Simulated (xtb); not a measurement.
xtb input (GFN-FF):

```bash
xtb mol.xyz --gfnff --opt tight --chrg 0 --uhf 1
```
mol.xyz:
```
2

Sn    -0.00000000    -0.00000000    -1.41351307
I      0.00000000     0.00000000     1.33350289
```

Output:

```
-----------------------------------------------------------
     |                   =====================                   |
     |                           x T B                           |
     |                   =====================                   |
     |                         S. Grimme                         |
     |          Mulliken Center for Theoretical Chemistry        |
     |                    University of Bonn                     |
      -----------------------------------------------------------

   xtb is free software: you can redistribute it and/or modify it under
   the terms of the GNU Lesser General Public License as published by
   the Free Software Foundation, either version 3 of the License, or
   (at your option) any later version.

   xtb is distributed in the hope that it will be useful,
   but WITHOUT ANY WARRANTY; without even the implied warranty of
   MERCHANTABILITY or FITNESS FOR A PARTICULAR PURPOSE.  See the
   GNU Lesser General Public License for more details.

   Cite this work as:
   * C. Bannwarth, E. Caldeweyher, S. Ehlert, A. Hansen, P. Pracht,
     J. Seibert, S. Spicher, S. Grimme, WIREs Comput. Mol. Sci., 2020, 11,
     e01493. DOI: 10.1002/wcms.1493

   for GFN2-xTB:
   * C. Bannwarth, S. Ehlert and S. Grimme., J. Chem. Theory Comput., 2019,
     15, 1652-1671. DOI: 10.1021/acs.jctc.8b01176
   for GFN1-xTB:
   * S. Grimme, C. Bannwarth, P. Shushkov, J. Chem. Theory Comput., 2017,
     13, 1989-2009. DOI: 10.1021/acs.jctc.7b00118
   for GFN0-xTB:
   * P. Pracht, E. Caldeweyher, S. Ehlert, S. Grimme, ChemRxiv, 2019, preprint.
     DOI: 10.26434/chemrxiv.8326202.v1
   for GFN-FF:
   * S. Spicher and S. Grimme, Angew. Chem. Int. Ed., 2020, 59, 15665-15673.
     DOI: 10.1002/anie.202004239

   for ALPB and GBSA implicit solvation:
   * S. Ehlert, M. Stahn, S. Spicher, S. Grimme, J. Chem. Theory Comput.,
     2021, 17, 4250-4261. DOI: 10.1021/acs.jctc.1c00471

   for ddCOSMO and CPCM-X implicit solvation:
   * M. Stahn, S. Ehlert, S. Grimme, J. Phys. Chem. A,
     2023, XX, XXXX-XXXX. DOI: 10.1021/acs.jpca.3c04382

   for DFT-D4:
   * E. Caldeweyher, C. Bannwarth and S. Grimme, J. Chem. Phys., 2017,
     147, 034112. DOI: 10.1063/1.4993215
   * E. Caldeweyher, S. Ehlert, A. Hansen, H. Neugebauer, S. Spicher,
     C. Bannwarth and S. Grimme, J. Chem. Phys., 2019, 150, 154122.
     DOI: 10.1063/1.5090222
   * E. Caldeweyher, J.-M. Mewes, S. Ehlert and S. Grimme, Phys. Chem. Chem. Phys.
     2020, 22, 8499-8512. DOI: 10.1039/D0CP00502A

   for sTDA-xTB:
   * S. Grimme and C. Bannwarth, J. Chem. Phys., 2016, 145, 054103.
     DOI: 10.1063/1.4959605

   in the mass-spec context:
   * V. Asgeirsson, C. Bauer and S. Grimme, Chem. Sci., 2017, 8, 4879.
[...]

........................................................................
.............................. CYCLE    5 ..............................
........................................................................
     iter. time                 ...        0 min,  0.000 sec
 * total energy  :    -0.0457149 Eh     change       -0.2324769E-04 Eh
   gradient norm :     0.0001691 Eh/α   predicted    -0.2213860E-04 (  -4.77%)
   displ. norm   :     0.0014255 α      lambda       -0.1600388E-06
   maximum displ.:     0.0014255 α      in ANC's #1, #1, #1, ...

........................................................................
.............................. CYCLE    6 ..............................
........................................................................
     iter. time                 ...        0 min,  0.000 sec
 * total energy  :    -0.0457149 Eh     change       -0.6522420E-07 Eh
   gradient norm :     0.0000774 Eh/α   predicted    -0.8036056E-07 (  23.21%)
   displ. norm   :     0.0004476 α      lambda       -0.2083304E-07
   maximum displ.:     0.0004476 α      in ANC's #1, #1, #1, ...

   *** GEOMETRY OPTIMIZATION CONVERGED AFTER 6 ITERATIONS ***

------------------------------------------------------------------------
 total energy gain   :        -0.0001411 Eh       -0.0885 kcal/mol
 total RMSD          :         0.0289550 a0        0.0153 Å
 total power (kW/mol):        -0.0617355 (step) -462.1962 (real)
------------------------------------------------------------------------

 ANCopt (total)                0 d,  0 h,  0 min,  0.001 sec
 optimizer setup                ...        0 min,  0.000 sec (  8.444%)
 model hessian                  ...        0 min,  0.000 sec (  2.158%)
 ANC generation                 ...        0 min,  0.000 sec ( 11.188%)
 coordinate transformation      ...        0 min,  0.000 sec (  3.566%)
 single point calculation       ...        0 min,  0.000 sec ( 18.523%)
 optimization log               ...        0 min,  0.000 sec ( 13.244%)
 hessian update                 ...        0 min,  0.000 sec (  2.243%)
 rational function              ...        0 min,  0.000 sec ( 16.131%)

================
 final structure:
================
2
 xtb: 6.7.1 (edcfbbe)
Sn           0.00000000000000       -0.00000000000000       -1.39819076002618
I            0.00000000000000        0.00000000000000        1.31818058002618
Note: The following floating-point exceptions are signalling: IEEE_UNDERFLOW_FLAG IEEE_DENORMAL
normal termination of xtb

 Bond Distances (Angstroems)
 ---------------------------
Sn1-I2=2.7164        I2-Sn1=2.7164
 I  Sn Rav=2.7164 sigma=0.0000  Rmin=2.7164  Rmax=2.7164     1

 selected bond angles (degree)
 --------------------

 selected dihedral angles (degree)
 ---------------------------------

           -------------------------------------------------
          |                Final Singlepoint                |
           -------------------------------------------------
         :::::::::::::::::::::::::::::::::::::::::::::::::::::
         ::                     SUMMARY                     ::
         :::::::::::::::::::::::::::::::::::::::::::::::::::::
         :: total energy              -0.045714917678 Eh    ::
         :: gradient norm              0.000077409546 Eh/a0 ::
         ::.................................................::
         :: bond energy               -0.042419443022 Eh    ::
         :: angle energy               0.000000000000 Eh    ::
         :: torsion energy             0.000000000000 Eh    ::
         :: repulsion energy           0.014905894192 Eh    ::
         :: electrostat energy        -0.017427514707 Eh    ::
         :: dispersion energy         -0.000773854140 Eh    ::
         :: HB energy                  0.000000000000 Eh    ::
         :: XB energy                  0.000000000000 Eh    ::
         :: bonded atm energy          0.000000000000 Eh    ::
         :: external energy            0.000000000000 Eh    ::
         :: add. restraining           0.000000000000 Eh    ::
         :: total charge               0.000000000000 e     ::
         :::::::::::::::::::::::::::::::::::::::::::::::::::::

           -------------------------------------------------
          |                Property Printout                |
           -------------------------------------------------

molecular dipole:
                 x           y           z       tot (Debye)
 q only:        0.000      -0.000      -1.191       3.028
           -------------------------------------------------
          |                Geometry Summary                 |
           -------------------------------------------------

      molecular mass/u    :      245.6145845
   center of mass at/Å    :        0.0000000      -0.0000000       0.0053076
  moments of inertia/u·Å² :        0.1026462E-54   0.4525732E+03   0.4525732E+03
rotational constants/cm⁻¹ :        0.1642304E+57   0.3724841E-01   0.3724841E-01

optimized geometry written to: xtbopt.xyz

           -------------------------------------------------
          | TOTAL ENERGY               -0.045714917678 Eh   |
          | GRADIENT NORM               0.000077409546 Eh/α |
           -------------------------------------------------
########################################################################
[WARNING] Runtime exception occurred
-1- gfnff_setup: Could not read topology file.
########################################################################

------------------------------------------------------------------------
------------------------------------------------------------------------
 total:
 SCF:
 ANC optimizer:
```
